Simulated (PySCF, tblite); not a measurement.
Q: Write Cartesian coordinates for `CCc1cn(C2CC2)cp1` as optimised with GFN2-xTB.

A: 
```
atom  x, y, z in Å
C1     3.3151    0.1284    1.0121
C2     2.5943    1.1375    0.1187
C3     1.3753    0.5283   -0.5008
C4     0.1035    0.7046   -0.0410
N5    -0.8330    0.0129   -0.7403
C6    -2.2286    0.0690   -0.4604
C7    -2.9801   -1.2117   -0.2504
C8    -2.7084   -0.3054    0.9110
C9    -0.3014   -0.7092   -1.7539
P10    1.4020   -0.5730   -1.8902
H11    4.2132    0.5689    1.4397
H12    2.6644   -0.1934    1.8228
H13    3.5971   -0.7461    0.4289
H14    2.3054    2.0107    0.7096
H15    3.2779    1.4680   -0.6667
H16   -0.2087    1.3219    0.7835
H17   -2.7419    0.8790   -0.9726
H18   -2.4215   -2.1333   -0.3080
H19   -3.9858   -1.2836   -0.6346
H20   -3.5243    0.2563    1.3387
H21   -1.9673   -0.6200    1.6299
H22   -0.9575   -1.2906   -2.3774
```

Any rigid rotation of these coordinates is as good. Atoms count from 1 in this order. The 5-membered ring C3–C4–N5–C9–P10 has internal angles of 88.4° to 114.0°; it is planar, 0.00 Å rms from its mean plane, widest ring torsion 0°. P10 (phosphorus bonded to 2 C) is bent (angle 88.4°). The C–C distances run from 1.364 Å (C3–C4, aromatic) to 1.528 Å (C1–C2, drawn single), a spread of 0.164 Å. The 3-membered ring C6–C7–C8 has internal angles of 59.9° to 60.1°.

Bonds between heavy atoms (Å): C1–C2 1.528, C2–C3 1.497, C3–C4 1.364, C4–N5 1.358, N5–C6 1.425, C6–C7 1.500, C7–C8 1.498, N5–C9 1.353, C9–P10 1.714, C3–P10 1.773, C6–C8 1.500.

Structure optimised with GFN2-xTB, isolated species.

Point group: C1 (no symmetry element, even within 0.4 Å). Its GFN2-xTB frequencies are all real (lowest 23 cm⁻¹). The numbers are those of one conformer (C1–C2–C3–C4 99°, C4–N5–C6–C7 -127°). 3 starts were optimised and ended at 0.00, 0.05 and 0.08 kcal/mol (GFN2-xTB); the lowest of these is shown.

All values are computed, not measured.

One of the runs behind this, the PBE0/pcSseg-1 NMR shielding run (22 atoms in its input), took 61 s of wall time on one thread (processor not recorded).
